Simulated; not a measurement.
Reactions of BClGeH$_{5}$NO (`OB(Cl)[NH][GeH3]`).

Computed with an electronic-structure code on PBE0-D4/def2-TZVP structures; ΔE is electronic, products minus reactants. CBS: MP2 limit from def2 TZ/QZ plus the TZ coupled-cluster correction, frozen cores. This one scheme is used for every species, atoms too. For atomizations the MP2-based limit and the directly extrapolated one differ by several kJ/mol either way, and by 10 to 25 for some Ge, Se and Sn compounds, so smaller differences from it don't rank the levels. DFT in def2-TZVPP. B3LYP here is the variant with VWN-RPA as its local correlation; programs differ in this. Open shells (•) are unrestricted, without spin–orbit coupling. Spin–orbit coupling would lower the free atoms: a little for B, Cl, O; clearly for Ge. Bonds to Ge, Se are less sure, by a few kJ/mol each and by 10 to 20 or more in all where they break to atoms, as the def2 sets lack core-valence functions. Scalar relativity is left out up to krypton. One conformer a species, not always the lowest. Close contacts that the SMILES don't draw, and that count in the energies: Cl···Al 2.56 Å in `C[CH]([AlH2])B(O)Cl`.

| reaction | CCSD(T)/CBS(def2) (kcal/mol) |
| --- | --- |
| `OB(Cl)[NH][GeH3]` + acetic acid → `CC(=O)[O][GeH3]` + `NB(O)Cl` | ? |
| `OB(Cl)[NH][GeH3]` + `O[SiH2]O` → `O[SiH2][O][GeH3]` + `NB(O)Cl` | -9.4 |
| `OB(Cl)[NH][GeH3]` + H–F → `OB(F)[NH][GeH3]` + HCl | -13.8 |
| `OB(Cl)[NH][GeH3]` → B• + Cl• + Ge• + 5 H• + N• + O• | 843.7 |
| `OB(Cl)[NH][GeH3]` → `NB(O)Cl` + `[GeH2]` | 39.5 |
| `OB(Cl)[NH][GeH3]` + `B[SeH]` → `B[Se][GeH3]` + `NB(O)Cl` | -13.8 |
| `OB(Cl)[NH][GeH3]` + `CNBF` → `C[N]([GeH3])BF` + `NB(O)Cl` | -1.6 |
| `OB(Cl)[NH][GeH3]` + `O=C/C=C\O` → `O[B-]1(Cl)OC=CC=[O+]1` + `[NH2][GeH3]` | -3.0 |
| `OB(Cl)[NH][GeH3]` + `C[CH2][AlH2]` → `C[CH]([AlH2])B(O)Cl` + `[NH2][GeH3]` | ? |
| `OB(Cl)[NH][GeH3]` + NH₃ → `NB(O)Cl` + `[NH2][GeH3]` | ? |

**Question.** Fill in the missing values. (Best estimate.)

**Answer.** Computed: `OB(Cl)[NH][GeH3]` + acetic acid → `CC(=O)[O][GeH3]` + `NB(O)Cl`: -8.9 kcal/mol; `OB(Cl)[NH][GeH3]` + `C[CH2][AlH2]` → `C[CH]([AlH2])B(O)Cl` + `[NH2][GeH3]`: +15.8 kcal/mol; `OB(Cl)[NH][GeH3]` + NH₃ → `NB(O)Cl` + `[NH2][GeH3]`: +0.3 kcal/mol.

Largest T1 diagnostic: 0.018, for `O=C/C=C\O`.

Wall times of runs on species here (2 to 13 atoms): PBE0-D4/def2-TZVPP single point (20 runs), 0.15 to 4 s each on 2 to 8 threads, plus one NVIDIA H100 GPU for one of the runs; CCSD(T)/def2-TZVPP single point (20 runs), 0.25 s to 5.4 min each on 2 to 8 threads, plus one NVIDIA H100 GPU for 2 of the runs; PBE0-D4/def2-TZVP relaxation (20 runs), 0.65 to 75 s each on 2 to 8 threads, plus one NVIDIA H100 GPU for one of the runs; PBE0-D4/def2-TZVP vibrational analysis (18 runs), 1.2 s to 3.2 min each on 2 to 8 threads. They ran on various AMD EPYC, Arm Neoverse and Intel Xeon processors (where recorded). Some hosts and some GPUs were shared, so the times are rough. The program was a development build.
